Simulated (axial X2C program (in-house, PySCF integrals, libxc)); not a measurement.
## Sg⁺: configurations by level of theory

Computed with an axial X2C code built on PySCF integrals, basis dyall-cv3z (cores contracted in-house), spin-free (one-electron X2C) and two-component (2c, atomic mean-field Coulomb and Gaunt terms). Energies in eV from the lowest row of each column (rows without correlated energies are left out; n/a marks j-coupled starts, which PBE0 does not hold); electrons by l are Mulliken totals of the Hartree–Fock solution, and PBE0 can relax to another configuration under the same block occupation. Coupled cluster uses truncated natural virtuals with an MP2 remainder. Frozen shells in the correlated columns: 5 s, 4 p, 3 d, 2 f.

Spin-free determinants:

```csv
electrons by l,"M_S, M_L",HF,MP2,CCSD(T),PBE0
s14 p30 d33 f28,"3/2, 3",0.50,0.00,0.00,0.11
s14 p30 d33 f28,"3/2, 2",0.49,0.05,0.01,0.00
s14 p30 d33 f28,"3/2, 0",0.57,0.16,0.07,0.00
s14 p30 d33 f28,"3/2, 1",0.98,0.36,0.19,0.23
s13.6 p30 d33.4 f28,"3/2, 1",0.61,0.47,0.28,0.09
s13.9 p30 d33.1 f28,"3/2, 0",1.10,0.53,0.33,0.35
s13 p30 d34 f28,"5/2, 2",0.04,0.54,0.71,0.34
s13 p30 d34 f28,"5/2, 0",0.00,0.56,0.72,0.24
```

Two-component determinants:

| electrons by l | 2M_J | HF | MP2 | CCSD(T) | PBE0 |
| --- | --- | --- | --- | --- | --- |
| s14 p30 d33 f28 | 3 | 0.15 | 0.00 | 0.00 | 0.00 |
| s14 p30 d33 f28 | 1 | 0.29 | 0.15 | 0.06 | 0.09 |
| s13.1 p30 d33.9 f28 | 1 | 0.00 | 0.81 | 0.92 | n/a |
| s13 p30 d34 f28 | 3 | 0.35 | 1.36 | 1.57 | 0.83 |

Tabulated ground level (NIST Atomic Spectra Database, from theory): J = 3/2; in such heavy atoms levels mix terms and configurations.

Spin-free rows of one term, and 2c rows of one J level, should be degenerate; broken spherical symmetry, the missing current term of PBE0 and determinants that mix terms or J levels spread them. The search is wide but not exhaustive and can miss a configuration; gaps between s and d configurations can be off by some tenths of an eV with this basis and core.

The run took 7.4 min on 1 thread of Arm Neoverse V2, with other jobs on the host.
